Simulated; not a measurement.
The numbers below are computed, except where a source is named.
All-electron atom: Tl3+ in [Xe] 4f14 5d10 (the NIST ground configuration).

Code: a radial shooting solver on a logarithmic mesh with Libxc functionals. Model: scalar-relativistic Kohn-Sham, LDA (Slater exchange, Perdew-Wang correlation), spin-polarised, spherical densities, point nucleus.

Energy parts (eV):
total: -550564.45
kinetic: 620176.66
electron-nucleus: -1371215.15
Hartree: 210448.40
exchange-correlation: -9974.36

Orbitals (lengths in bohr, moments of r in powers of bohr):
| orbital | occ. | eigenvalue (eV) | <r^4> |
|---|---|---|---|
| 1s | 2 | -85600.77 | 3.759e-07 |
| 2s | 2 | -15266.59 | 0.00005454 |
| 2p | 6 | -13137.81 | 0.00004492 |
| 3s | 2 | -3666.180 | 0.001964 |
| 3p | 6 | -3053.688 | 0.002180 |
| 3d | 10 | -2418.627 | 0.001673 |
| 4s | 2 | -840.5093 | 0.04329 |
| 4p | 6 | -639.7164 | 0.05813 |
| 4d | 10 | -404.4835 | 0.07886 |
| 5s | 2 | -160.8256 | 1.068 |
| 4f | 14 | -143.9863 | 0.1372 |
| 5p | 6 | -105.7664 | 1.945 |
| 5d | 10 | -44.6019 | 7.276 |

The highest occupied level is 5d at -44.602 eV. For comparison, the ionisation energy in NIST's Atomic Spectra Database is 51.14 eV (measured). In exact Kohn-Sham theory the highest level is minus the ionisation energy, but local and semilocal functionals leave it too shallow, through self-interaction and a potential that decays too fast; potentials with the right tail come closer. The density falls to 0.001 e/bohr^3 at r = 3.20 bohr.

Beside tabulated values, note that scalar-relativistic runs lack spin-orbit coupling.

The run behind this needed 0.39 s of wall time on one thread of Arm Neoverse N1. The host was shared, so the time is rough.
